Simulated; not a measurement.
The structure below was handed to an optimiser as a first guess. HfCl3(OH) (intended: SMILES [OH][Hf]([Cl])([Cl])[Cl]), reference geometry (rough xTB geometry).

```xyz
6

Hf     0.3516     0.0317    -0.0558
Cl     2.3038     0.9012    -0.7503
Cl     0.7365    -0.7533     2.0074
Cl    -0.0288    -1.8003    -1.2978
O     -1.2314     0.9563    -0.0350
H     -2.1317     0.6644     0.1315
```
Charge 0, spin multiplicity 1.

Level of theory: PBE0/def2-TZVP with def2 ECPs, restricted.

After 10 energy evaluations the energy has fallen by 56.2 kJ/mol and the intended bonds are there. The end point (C3v): minimum.

Final geometry:
Bond lengths (Å): Hf1–Cl2 2.338, Hf1–Cl3 2.338, Hf1–Cl4 2.338, Hf1–O5 1.882, O5–H6 0.953; angles (°): Cl2–Hf1–Cl3 109.8, Cl2–Hf1–Cl4 109.8, Cl2–Hf1–O5 109.2, Cl3–Hf1–Cl4 109.8, Cl3–Hf1–O5 109.2, Cl4–Hf1–O5 109.2, Hf1–O5–H6 179.7.

Spin–orbit coupling is left out, which matters for heavy atoms. Bonds are judged by distance (1.2 times the sum of covalent radii, 1.32 for bridging hydrogen, 1.5 where pieces are held stiffly; atoms across a flat four-ring of two O, N, S or halogen bridges, and doubly bridged s-block atoms, are not joined).
